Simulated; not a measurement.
Reactions of `[SiH3]C1N=[C]1[ZnH]`.

Program: an electronic-structure code. Geometries: PBE0-D4/def2-TZVP. ΔE: electronic, gas phase. CCSD(T)/CBS is the MP2 limit (def2-TZVPP, def2-QZVPP) plus CCSD(T) − MP2 in def2-TZVPP, frozen cores. This one scheme is used for every species, atoms too. Functionals use def2-TZVPP. B3LYP here is the variant with VWN-RPA as its local correlation; programs differ in this. Open shells (•) are unrestricted, without spin–orbit coupling. Spin–orbit coupling would lower the free atoms: a little for C, Si. For Ga outer-core shells are correlated without core-valence functions, so the limit isn't a true one: a few kJ/mol of doubt a bond, and 10 to 20 or more in all where bonds break to atoms. Scalar relativity is left out up to krypton.

```tsv
reaction	PBE-D4 (kcal/mol)	HF/CBS(def2) (kcal/mol)	B3LYP-D4 (kcal/mol)	ωB97M-V (kcal/mol)
`[SiH3]C1N=[C]1[ZnH]` + `C=C(C)F` → `C/C(F)=[CH]\[ZnH]` + `[SiH3]C1C=N1`	6.1	9.3	7.0	6.8
`[SiH3]C1N=[C]1[ZnH]` + `[SH][GaH2]` → `[ZnH][S][GaH2]` + `[SiH3]C1C=N1`	-18.5	-20.8	-18.4	-18.7
`[SiH3]C1N=[C]1[ZnH]` → 2 C• + 5 H• + N• + Si• + Zn (atom)	796.6	531.7	773.1	779.4
`[SiH3]C1N=[C]1[ZnH]` + CH₃OH → `C[O][ZnH]` + `[SiH3]C1C=N1`	-2.9	-4.2	-3.7	-2.6
`[SiH3]C1N=[C]1[ZnH]` + `BCl` → `Cl[BH][ZnH]` + `[SiH3]C1C=N1`	10.0	13.9	11.8	11.6
`[SiH3]C1N=[C]1[ZnH]` + H₂ → `[SiH3]C1C=N1` + `[ZnH2]`	2.6	-2.6	1.8	1.6
`[SiH3]C1N=[C]1[ZnH]` + `BNC` → `B[N](C)[ZnH]` + `[SiH3]C1C=N1`	2.6	3.8	2.8	2.8
```

Q: Give the CCSD(T)/CBS values in the same order. (Best estimate.)

A: The calculation gave: 6.7, -20.3, 772.8, -3.4, 11.8, 3.1, 1.6 kcal/mol.

Largest T1 diagnostic: 0.017, for Zn (atom).

Wall times of runs on species here (2 to 10 atoms): PBE-D4/def2-TZVPP single point (14 runs), 0.1 to 4.3 s each; B97M-V/def2-TZVPP single point (11 runs), 0.15 to 8.5 s each; MP2/def2-QZVPP single point (4 runs), 4.6 to 19 s each; PBE0-D4/def2-TZVP vibrational analysis (11 runs), 0.15 to 98 s each. They ran on 2 to 4 threads of various AMD EPYC, Arm Neoverse and Intel Xeon processors (where recorded). Some hosts were shared with other jobs. The program was a development build.
